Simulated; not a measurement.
Neutral argon, configuration [Ar] (the NIST ground configuration).

Method: non-relativistic Kohn-Sham, exchange-only PBE, spin-polarised, spherical densities, point nucleus; computed with a radial shooting solver on a logarithmic mesh with Libxc functionals.

Energy parts (eV):
total: -14330.680
kinetic: 14330.680
electron-nucleus: -34140.448
Hartree: 6294.234
exchange: -815.145

Orbitals (lengths in bohr, moments of r in powers of bohr; r(max) is where P^2 peaks; r(90%) holds 90 % of the orbital's charge):
orbital,occ.,eigenvalue (eV),r(max),r(90%)
1s,2,-3106.425,0.05653,0.154
2s,2,-293.6286,0.3407,0.650
2p,6,-228.7831,0.2815,0.625
3s,2,-23.0449,1.180,2.15
3p,6,-9.3222,1.290,2.69

The highest occupied level is 3p at -9.322 eV. The electron density at the nucleus is 3846 e/bohr^3. The density falls to 0.001 e/bohr^3 at r = 3.79 bohr. Summed over all electrons, <r^2> = 26.78 bohr^2, which gives a Langevin (diamagnetic) susceptibility term of -21.2 x 10^-6 cm^3/mol. Virial ratio -V/T = 2.00000.

Timing: the calculation behind this needed 0.19 s of wall time on one thread (processor not recorded).
